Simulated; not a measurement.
Isolated molecules relaxed with PBE0-D4/def2-TZVP; ΔE leaves out vibrations. CCSD(T)/CBS adds triple-zeta CCSD(T) − MP2 to the extrapolated MP2 energy (def2 sets, frozen cores). This one scheme is used for every species. DFT in def2-TZVPP. One conformer a species, not always the lowest.

`BNCC` + H₂ → `BNC` + CH₄  (hydrogenolysis of a C–C bond)

```
species  PBE0 energy (Eh)
 `BNCC`        -160.51504
     H₂          -1.16849
  `BNC`        -121.23328
    CH₄         -40.47541
```

Problem. Work out ΔE.

Solution. ΔE = (-121.23328) + (-40.47541) − (-160.51504) − (-1.16849) = -0.02516 Eh = -0.68 eV. CCSD(T)/CBS gives -0.62 eV.

Largest T1 diagnostic among the species: 0.012.

Leaving LDA and LC-ωPBE aside and taking each functional with its dispersion term where it has one, the values, not all of them listed here, spread over 0.13 eV, from B97M-V to revPBE-D4. LDA lies +0.09 eV from PBE without D4. The D4 term adds +0.08 eV with B3LYP and +0.04 eV with PBE0; it sums over pairs of atoms, weighted by their polarisabilities, and B3LYP, whose exchange is more repulsive, gets the larger term.

B3LYP here is the variant with VWN-RPA as its local correlation; programs differ in this.

Wall-clock times of runs on species here (2 to 12 atoms): revPBE-D4/def2-TZVPP single point (4 runs), 0.1 to 2.7 s each; PBE0-D4/def2-TZVP vibrational analysis (4 runs), 0.15 s to 2.9 min each. They ran on 2 to 4 threads of Arm Neoverse V2 (where recorded). Some hosts were shared, so the times are rough. The program was a development build.
